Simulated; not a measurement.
Input (CCSD(T)/def2-QZVPP):
A basis named .json is the Basis Set Exchange file of that set.

Input:
```yaml
crystal:
  periodic: [false, false, false]
  atoms:
    - {symbol: Hg, position_ang: [-0.00000000, -0.00000000, -0.39797072]}
    - {symbol: Cl, position_ang: [0.00000000, 0.00000000, 1.87280339]}
basis:
  gaussian:
    orbitals: def2-QZVPP.json
total_charge: 1
magnetization: {spin_polarized: false}
correlation: {method: ccsd_t, electrons: outside_noble_gas}
```

Output:

```
Functional definition: HF
integrals: 0.41 GiB planned
1003 factors; integrals over basis functions are off by at most 6.9e-4 eV
mean field: 0.50 GiB planned
mean field evaluation 1: about -16641.5706 eV, gradient 4.4e1 eV
mean field evaluation 2: about -16641.7803 eV, gradient 4.3e1 eV
mean field evaluation 4: about -16646.5135 eV, gradient 2.9e0 eV
mean field evaluation 8: about -16646.5615 eV, gradient 4.0e-1 eV
mean field evaluation 16: about -16646.5623 eV, gradient 1.4e-6 eV
mean field evaluation 32: about -16637.1201 eV, gradient 2.9e1 eV
mean field -16646.56228710 eV, -611.7498806058 hartree, gradient 1.4e-6 eV, S^2 0.000000; 1 other end points of the search recorded, 0 dependent functions left out
9 core orbitals not correlated
reference -16646.56228710 eV, -611.7498806058 hartree; 9, 9 occupied and 140, 140 virtual orbitals, 1003 factors
second order -16.89048892 eV of doubles, -0.00000000 eV of singles
coupled cluster: 0.80 GiB planned
cycle   1  -15.92799796 eV  change    9.6e-1 eV  update   1.1e-1
cycle   2  -16.30044398 eV  change   -3.7e-1 eV  update   3.9e-2
cycle   3  -16.43296483 eV  change   -1.3e-1 eV  update   3.0e-2
cycle   4  -16.39781725 eV  change    3.5e-2 eV  update   1.3e-2
cycle   5  -16.38866209 eV  change    9.2e-3 eV  update   5.1e-3
cycle   6  -16.39365871 eV  change   -5.0e-3 eV  update   1.8e-3
cycle   7  -16.39431595 eV  change   -6.6e-4 eV  update   7.3e-4
cycle   8  -16.39384273 eV  change    4.7e-4 eV  update   2.3e-4
cycle   9  -16.39395272 eV  change   -1.1e-4 eV  update   7.8e-5
cycle  10  -16.39399383 eV  change   -4.1e-5 eV  update   2.3e-5
cycle  11  -16.39394642 eV  change    4.7e-5 eV  update   9.3e-6
cycle  12  -16.39396051 eV  change   -1.4e-5 eV  update   4.2e-6
perturbative correction -0.77704608 eV, -0.0285559167 hartree
Total energy: -16663.73329369 eV, -612.3809034588 hartree
```
